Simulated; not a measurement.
`C=C[SiH](F)F` + H₂Se → `F[SiH](F)[SeH]` + ethylene at 400 K and 1 bar (ligand exchange at the Si–C bond).

Isolated molecules relaxed with PBE0-D4/def2-TZVP; ΔE leaves out vibrations. CBS: MP2 limit from def2 TZ/QZ plus the TZ coupled-cluster correction, frozen cores. This one scheme is used for every species. For Se outer-core shells are correlated without core-valence functions, which leaves a few kJ/mol of doubt a bond. Scalar relativity is left out up to krypton. Each species was taken in one conformer, which may not be the lowest.

```
         species  CCSD(T)/CBS energy (Eh)  H − E (kJ/mol)  S (J/(mol·K))
  `C=C[SiH](F)F`               -567.29655           180.1          356.4
            H₂Se              -2401.89790            49.4          229.5
`F[SiH](F)[SeH]`              -2890.73294            87.1          354.3
           `C=C`                -78.48111           149.4          232.7
```

H − E and S are ideal-gas, rigid-rotor, harmonic terms from PBE0-D4/def2-TZVP, for one conformer and one mirror image of each species. 1 Eh = 2625.50 kJ/mol, R = 8.31446 J/(mol·K).

Question: By hand: ΔE, ΔH, ΔS and ΔG.

Answer: ΔE = (-2890.73294) + (-78.48111) − (-567.29655) − (-2401.89790) = -0.01960 Eh = -51.5 kJ/mol. Δ(H − E) = 87.1 + 149.4 − 180.1 − 49.4 = 7.0, so ΔH = -44.5 kJ/mol. ΔS = 354.3 + 232.7 − 356.4 − 229.5 = 1.1 J/(mol·K). ΔG = -44.5 − 400 × (1.1)/1000 = -44.9 kJ/mol.

Question: By hand: the equilibrium constant, and the temperature at which ΔG would vanish if ΔH and ΔS stayed fixed.

Answer: log₁₀ K = −ΔG/(RT ln 10) = 5.9. ΔH and −TΔS have one sign here, so there is no such temperature.

The number of gas molecules stays the same, so ΔS is small and ΔH decides. A doubt of 5 kJ/mol in ΔE shifts log₁₀ K by 0.7 here. Other conformers and mirror images would add mixing entropy, several J/(mol·K) or more a flexible species. These are equilibria of isolated gas molecules and say nothing of rates. Largest T1 diagnostic: 0.012 (customary marks: 0.02 for closed shells, 0.045 for open ones).

ΔS is within the doubt of such terms, so its sign, and with it that verdict, could turn.

Wall-clock times of runs on species here (3 to 9 atoms): PBE0-D4/def2-TZVP relaxation (4 runs), 2.9 to 66 s each; PBE0-D4/def2-TZVP vibrational analysis (4 runs), 4.5 s to 3.5 min each. They ran on 2 threads of AMD EPYC 7R13 (where recorded). Some hosts were shared, so the times are rough. The program was a development build.
